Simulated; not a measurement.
Reaction (substitution at a C–B bond): `CBC=O` + `[NH2][SbH2]` → `O=C[NH][SbH2]` + `BC`

Calculated with an electronic-structure code (gas phase, PBE0-D4/def2-TZVP geometries, no zero-point term in ΔE). CCSD(T)/CBS is the MP2 limit (def2-TZVPP, def2-QZVPP) plus CCSD(T) − MP2 in def2-TZVPP, frozen cores. This one scheme is used for every species. Functionals use def2-TZVPP. B3LYP here is the variant with VWN-RPA as its local correlation; programs differ in this. Elements past krypton have def2 core potentials. For Sb outer-core shells are correlated without core-valence functions, which leaves a few kJ/mol of doubt a bond. One conformer a species, not always the lowest.

```
             level  ΔE (kJ/mol)  difference from CCSD(T)/CBS
         r2SCAN-D4        -73.1                        -10.6
          B3LYP-D4        -70.2                         -7.7
        r2SCAN0-D4        -72.8                        -10.3
           ωB97M-V        -66.8                         -4.3
            B2PLYP        -67.1                         -4.6
          PBE-QIDH        -70.4                         -7.9
               PBE        -67.9                         -5.4
            revPBE        -62.3                          0.2
            r2SCAN        -72.7                        -10.2
              PBE0        -68.4                         -5.9
             B3LYP        -65.9                         -3.4
           r2SCANh        -72.4                         -9.9
           LC-ωPBE        -67.3                         -4.8
RPA@PBE/def2-TZVPP        -62.7                         -0.2
  CCSD(T)/def2-SVP        -78.0                        -15.5
      HF/CBS(def2)        -64.9                         -2.4
       CCSD(T)/CBS        -62.5                            0
```

Largest T1 diagnostic among the species: 0.017.

From BLYP to BHLYP (50 % exact exchange), in def2-TZVPP and without D4, ΔE moves by −3.4 kJ/mol. Leaving LDA and LC-ωPBE aside and taking each functional with its dispersion term where it has one, the values spread over 6.3 kJ/mol, from r2SCAN-D4 to ωB97M-V. LDA lies −15.7 kJ/mol from PBE without D4.

CCSD(T)/CBS has its own doubt, a few kJ/mol and more with outer-core shells, so smaller differences from it don't rank the levels.

Wall-clock times of runs on species here (6 to 9 atoms): PBE0-D4/def2-TZVPP single point (4 runs), 1.1 to 7 s each on 2 threads; B3LYP-D4/def2-TZVPP single point (4 runs), 1.6 to 9 s each on 2 threads; CCSD(T)/def2-SVP single point (4 runs), 0.81 to 11 s each on 2 threads; CCSD(T)/def2-QZVPP single point, 6.5 s on one NVIDIA H100 GPU, with 2 threads; PBE0-D4/def2-TZVP relaxation (4 runs), 12 s to 2.2 min each on 2 threads; PBE0-D4/def2-TZVP vibrational analysis (4 runs), 32 s to 5.1 min each on 2 threads. They ran on various AMD EPYC, Arm Neoverse and Intel Xeon processors (where recorded). Some hosts and some GPUs were shared, and the program was a development build.
